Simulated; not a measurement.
Harmonic frequencies (cm⁻¹) at PBE0-D4/def2-TZVP from the program: 141, 163, 235, 264, 495, 608, 690, 755, 828, 870, 911, 1270, 1440, 1445, 2218, 3056, 3143, 3154.

Task: Which molecule is it?
A. `C[O][Ga][Br]`•
B. `[CH2][SiH2]O`•
C. `CC[Te]`•
D. `C[SiH](F)[S]`•

Result: D.

Wall times of runs on species here: PBE0-D4/def2-TZVP vibrational analysis (4 runs), 63 s to 2.4 min each. They ran on 2 to 4 threads of Arm Neoverse V1 or Arm Neoverse V2 (where recorded). Some shared hosts; development build.
